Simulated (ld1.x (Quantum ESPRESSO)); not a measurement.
## How hard is this C TM potential?

- Element: C (Z = 6)
- Generator: ld1.x (Quantum ESPRESSO) 7.5
- Type: norm-conserving Troullier–Martins (Kleinman–Bylander form)
- Functional: PBE
- Relativity: scalar-relativistic
- Frozen core: [He]
- Valence charge: 4
- Reference configuration: 2s2 2p2
- Partial waves: 2p (bound): rc 2.35 bohr; 2s (bound): rc 1.15 bohr
- Local potential: the s channel
- Core correction: Bessel-smoothed model core, default radius (core density twice the valence density)

The pseudo-atom Hamiltonian at the reference potential is diagonalised in spherical Bessel functions j_l(qr) that vanish at 20 bohr, with q² up to the cutoff. All-electron valence levels (Ry): 2p -0.3885, 2s -1.0107.

How do the lowest levels (Ry) of each channel move with the cutoff, and are there ghosts?

| cutoff (Ry) | p #1 | s #1 | s #2 | d #1 | f #1 | Σ f·Δε (mRy) |
| --- | --- | --- | --- | --- | --- | --- |
| 8 | -0.2128 | -0.9106 | -0.0103 | 0.0727 | 0.1172 | 551.6 |
| 18 | -0.3766 | -0.9717 | -0.0127 | 0.0727 | 0.1172 | 101.6 |
| 30 | -0.3883 | -1.0028 | -0.0141 | 0.0727 | 0.1172 | 16.1 |
| 50 | -0.3885 | -1.0087 | -0.0144 | 0.0727 | 0.1172 | 4.0 |
| 70 | -0.3885 | -1.0095 | -0.0144 | 0.0727 | 0.1172 | 2.4 |
| 110 | -0.3885 | -1.0106 | -0.0144 | 0.0727 | 0.1172 | 0.1 |
| 400 | -0.3885 | -1.0107 | -0.0144 | 0.0727 | 0.1172 | 0.0 |

Result: no extra level below or beside the all-electron valence levels (p, s, d, f tested); 10 mRy is reached at 35 Ry and 1 mRy at 90 Ry.

Its largest configuration-test error is +982 meV.

Time and hardware: the calculation behind this needed 2.2 s of wall time on one thread (processor not recorded).
